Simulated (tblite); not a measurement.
Record of a relaxation.

C7H11ClSSi.
Atom-mapped SMILES: `[CH3:1][C@@:2]([SiH3:3])([Cl:4])[CH2:5][c:6]1[cH:7][cH:8][cH:9][s:10]1` (hydrogens: H11, H12, H13 on C1; H14, H15, H16 on Si3; H17, H18 on C5; H19 on C7; H20 on C8; H21 on C9)

Computed with GFN2-xTB (tblite), gas phase: L-BFGS steps from a force-field or distance-geometry start until the largest atomic force falls under 0.01 eV/Å. 6 of its 82 geometries are shown.

Step 0: E = -819.2830 eV, largest atomic force 1.182 eV/Å
```
atom  x, y, z in Å  |  force x, y, z in eV/Å
C1     -1.579   -0.802   -0.985   -0.522   0.103  -0.014
C2     -1.558   -0.232    0.438    0.500  -0.664   0.032
Si3    -1.917    1.629    0.518   -0.488   1.076  -0.040
Cl4    -2.980   -0.976    1.319    0.261   0.099  -0.089
C5     -0.287   -0.681    1.232    0.073  -0.140  -0.539
C6      1.025   -0.282    0.598   -0.085  -0.694  -0.517
C7      1.738   -0.930   -0.396   -0.073   0.673   0.526
C8      2.963   -0.268   -0.712   -0.410   0.076   0.349
C9      3.159    0.847    0.056    0.140  -0.307  -0.337
S10     1.878    1.094    1.172    0.075   0.342   0.017
H11    -0.835   -0.331   -1.625    0.101   0.027   0.220
H12    -2.561   -0.629   -1.465    0.427  -0.013   0.372
H13    -1.413   -1.879   -0.980    0.060   0.035   0.056
H14    -1.865    2.134    1.911    0.018  -0.301  -0.320
H15    -3.275    1.931   -0.049    0.567  -0.302   0.239
H16    -0.945    2.389   -0.293   -0.039  -0.218   0.090
H17    -0.279   -1.772    1.311   -0.162  -0.075  -0.156
H18    -0.325   -0.316    2.260   -0.096   0.264  -0.117
H19     1.396   -1.842   -0.864    0.097   0.189   0.033
H20     3.663   -0.606   -1.465   -0.203   0.055   0.169
H21     3.988    1.541    0.030   -0.241  -0.226   0.028
```

Step 16: E = -819.4220 eV, largest atomic force 0.043 eV/Å
```
atom  x, y, z in Å  |  force x, y, z in eV/Å
C1     -1.574   -0.793   -0.969    0.011  -0.019  -0.035
C2     -1.536   -0.229    0.437    0.004  -0.024  -0.017
Si3    -1.887    1.656    0.504   -0.013   0.020   0.005
Cl4    -2.941   -0.936    1.343   -0.039   0.006  -0.002
C5     -0.294   -0.691    1.204    0.028  -0.020   0.012
C6      0.996   -0.276    0.585    0.020  -0.013  -0.015
C7      1.710   -0.908   -0.387    0.023   0.000  -0.014
C8      2.929   -0.262   -0.698    0.001   0.021   0.007
C9      3.131    0.851    0.048   -0.016   0.029   0.015
S10     1.832    1.139    1.140   -0.024  -0.005  -0.005
H11    -0.802   -0.323   -1.575    0.037   0.012   0.015
H12    -2.537   -0.598   -1.435   -0.020   0.010   0.008
H13    -1.405   -1.869   -0.967   -0.020  -0.020   0.007
H14    -1.832    2.050    1.908    0.023   0.011  -0.012
H15    -3.228    1.837   -0.048    0.039   0.017  -0.004
H16    -0.892    2.360   -0.307   -0.003  -0.008   0.016
H17    -0.313   -1.784    1.266    0.011  -0.018   0.001
H18    -0.346   -0.297    2.222   -0.003  -0.006   0.009
H19     1.391   -1.818   -0.864   -0.019   0.006   0.017
H20     3.625   -0.618   -1.438   -0.033  -0.002   0.020
H21     3.964    1.524    0.040   -0.008   0.003  -0.030
```

Step 32: E = -819.4338 eV, largest atomic force 0.096 eV/Å
```
atom  x, y, z in Å  |  force x, y, z in eV/Å
C1     -1.563   -0.809   -0.967    0.004   0.015   0.000
C2     -1.531   -0.246    0.441   -0.020  -0.092   0.018
Si3    -1.807    1.655    0.502   -0.044  -0.007  -0.002
Cl4    -2.972   -0.924    1.317    0.017   0.060  -0.003
C5     -0.308   -0.737    1.222    0.019  -0.019  -0.009
C6      0.978   -0.294    0.613    0.001  -0.005  -0.016
C7      1.699   -0.911   -0.362    0.008  -0.046   0.024
C8      2.890   -0.229   -0.699   -0.015   0.006   0.007
C9      3.055    0.905    0.023    0.002   0.026  -0.021
S10     1.762    1.162    1.130    0.015   0.014   0.037
H11    -0.736   -0.391   -1.539   -0.029  -0.013  -0.012
H12    -2.497   -0.539   -1.458    0.042  -0.024  -0.012
H13    -1.473   -1.897   -0.965   -0.021   0.080   0.021
H14    -1.738    2.058    1.903    0.010  -0.004   0.001
H15    -3.132    1.893   -0.066    0.018  -0.001   0.009
H16    -0.788    2.330   -0.302    0.003  -0.020  -0.009
H17    -0.317   -1.833    1.250   -0.028   0.010  -0.011
H18    -0.375   -0.376    2.251    0.014   0.014  -0.033
H19     1.399   -1.833   -0.824   -0.007  -0.053   0.000
H20     3.590   -0.582   -1.435   -0.012   0.029  -0.010
H21     3.857    1.613   -0.024    0.025   0.030   0.020
```

Step 49: E = -819.4384 eV, largest atomic force 0.039 eV/Å
```
atom  x, y, z in Å  |  force x, y, z in eV/Å
C1     -1.564   -0.811   -0.966   -0.003  -0.006  -0.007
C2     -1.526   -0.248    0.441   -0.024  -0.031  -0.001
Si3    -1.774    1.655    0.498   -0.010   0.005  -0.004
Cl4    -2.985   -0.880    1.317    0.011   0.003  -0.002
C5     -0.313   -0.763    1.224    0.002  -0.004  -0.001
C6      0.976   -0.319    0.626    0.008  -0.005   0.007
C7      1.709   -0.926   -0.347    0.006   0.000   0.003
C8      2.875   -0.209   -0.700    0.002   0.002   0.000
C9      3.019    0.932    0.017   -0.009   0.003  -0.002
S10     1.734    1.154    1.140   -0.004   0.005   0.006
H11    -0.717   -0.425   -1.531   -0.019  -0.008  -0.005
H12    -2.480   -0.515   -1.473    0.012   0.006   0.008
H13    -1.513   -1.900   -0.959    0.003   0.015   0.010
H14    -1.688    2.057    1.898    0.013   0.007  -0.002
H15    -3.098    1.916   -0.061    0.009  -0.004   0.006
H16    -0.749    2.301   -0.321   -0.001   0.011  -0.011
H17    -0.338   -1.858    1.241   -0.001   0.001  -0.008
H18    -0.383   -0.407    2.254    0.008   0.000  -0.001
H19     1.434   -1.865   -0.795   -0.007   0.008  -0.007
H20     3.570   -0.534   -1.453    0.008  -0.004   0.005
H21     3.802    1.663   -0.038   -0.003  -0.004   0.007
```

Step 65: E = -819.4405 eV, largest atomic force 0.060 eV/Å
```
atom  x, y, z in Å  |  force x, y, z in eV/Å
C1     -1.583   -0.822   -0.963   -0.020   0.001   0.017
C2     -1.527   -0.254    0.441    0.056   0.017   0.013
Si3    -1.736    1.657    0.482   -0.001   0.015  -0.001
Cl4    -2.988   -0.849    1.332   -0.020  -0.014   0.004
C5     -0.318   -0.790    1.215    0.017   0.001   0.004
C6      0.972   -0.332    0.628   -0.012  -0.006   0.015
C7      1.718   -0.923   -0.344   -0.019  -0.009   0.023
C8      2.876   -0.188   -0.685   -0.014   0.001  -0.010
C9      2.996    0.953    0.035    0.005   0.011  -0.002
S10     1.705    1.149    1.155   -0.036  -0.004   0.015
H11    -0.731   -0.463   -1.536    0.003  -0.001   0.009
H12    -2.493   -0.504   -1.464   -0.034   0.011  -0.032
H13    -1.562   -1.910   -0.946    0.008  -0.031  -0.008
H14    -1.577    2.089    1.867   -0.002  -0.013  -0.007
H15    -3.079    1.920   -0.025   -0.004   0.011   0.009
H16    -0.747    2.287   -0.393    0.003  -0.019  -0.009
H17    -0.347   -1.885    1.208    0.007   0.024  -0.003
H18    -0.387   -0.456    2.253    0.002  -0.003  -0.017
H19     1.456   -1.862   -0.799    0.002  -0.001  -0.011
H20     3.581   -0.499   -1.434    0.015  -0.009  -0.014
H21     3.762    1.699   -0.015    0.045   0.016   0.005
```

Step 81: E = -819.4425 eV, largest atomic force 0.010 eV/Å
```
atom  x, y, z in Å  |  force x, y, z in eV/Å
C1     -1.616   -0.835   -0.960   -0.003   0.000   0.001
C2     -1.534   -0.259    0.440    0.005   0.000  -0.001
Si3    -1.716    1.655    0.463    0.003  -0.004   0.000
Cl4    -2.989   -0.838    1.354   -0.007  -0.005   0.002
C5     -0.319   -0.800    1.201    0.002   0.004  -0.003
C6      0.968   -0.327    0.623    0.002  -0.004   0.004
C7      1.725   -0.907   -0.347   -0.002   0.002  -0.001
C8      2.886   -0.167   -0.669   -0.001  -0.004   0.003
C9      2.998    0.967    0.065    0.001   0.000  -0.003
S10     1.692    1.152    1.169    0.004  -0.009   0.000
H11    -0.764   -0.491   -1.543    0.002  -0.003   0.003
H12    -2.526   -0.508   -1.455   -0.005  -0.004  -0.003
H13    -1.607   -1.925   -0.938   -0.004  -0.001   0.000
H14    -1.478    2.106    1.830    0.006   0.000   0.006
H15    -3.079    1.945    0.030   -0.005  -0.002  -0.004
H16    -0.761    2.237   -0.481    0.008   0.003   0.000
H17    -0.341   -1.895    1.175    0.001   0.008   0.004
H18    -0.388   -0.485    2.245   -0.002   0.005  -0.006
H19     1.469   -1.842   -0.815    0.001   0.007  -0.004
H20     3.601   -0.473   -1.412   -0.004   0.004   0.002
H21     3.771    1.708    0.035   -0.001   0.002   0.002
```

Problem. Summarise the path.

Solution. The energy falls by 0.1595 eV from step 0 to step 81; nine tenths of that is first reached at step 26. It falls at every step. The largest force goes from 1.182 to 0.010 eV/Å. Among the bonds Si3–H15 changes most, from 1.502 to 1.460 Å; the atoms move by 0.190 Å rms after alignment.

The cost below is that of the whole relaxation. Time: 1.8 s of wall time. Hardware: one thread of an Arm Neoverse N1, on a shared host.
